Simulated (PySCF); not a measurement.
## ³¹P chemical shifts

- GFN2-xTB structure
- PBE0/pcSseg-1 with gauge-including orbitals
- run in PySCF 2.14
- one computed conformer, non-relativistic, fast rotation and ring inversion assumed for equivalent nuclei, no solvent

Shieldings were converted by a linear fit to measured shifts: ³¹P: δ = 270.09 − 0.828σ (rms 18.1 ppm, 64 shifts vs H3PO4, solution or neat liquid). A few per cent of atoms miss by over 2 rms, more outside the fitted compound classes.

Question: Match the shifts 238.0, 222.4, 188.2, 36.0, -7.5, -93.8 ppm to `CP1(=N)CCCCC1`, `CC/C=P/CN(C)C`, `C[C@@H]1C[P@H]1=S`, `CCC(C)(C)P=C=C(C)F`, `NP1CCCCCC1`, `CC(C)=PCN(C)C`.

Answer: 238.0: CC/C=P/CN(C)C (phosphorus bonded to 2 C); 222.4: CC(C)=PCN(C)C (phosphorus bonded to 2 C); 188.2: CCC(C)(C)P=C=C(C)F (phosphorus bonded to 2 C); 36.0: NP1CCCCCC1 (phosphorus bonded to 2 C, N, in a 7-membered ring); -7.5: CP1(=N)CCCCC1 (phosphorus bonded to 3 C, N, in a 6-membered ring); -93.8: C[C@@H]1C[P@H]1=S (phosphorus bonded to 2 C, S, H, in a 3-membered ring).

Run times: 6 timed runs behind this (PBE0/pcSseg-1 NMR shielding; inputs of 12 to 24 atoms) took 16 s to 1.9 min of wall time each (median 49 s), on one thread of various Arm Neoverse and Intel Xeon processors (where recorded). Some hosts were shared with other jobs, which can slow a run.
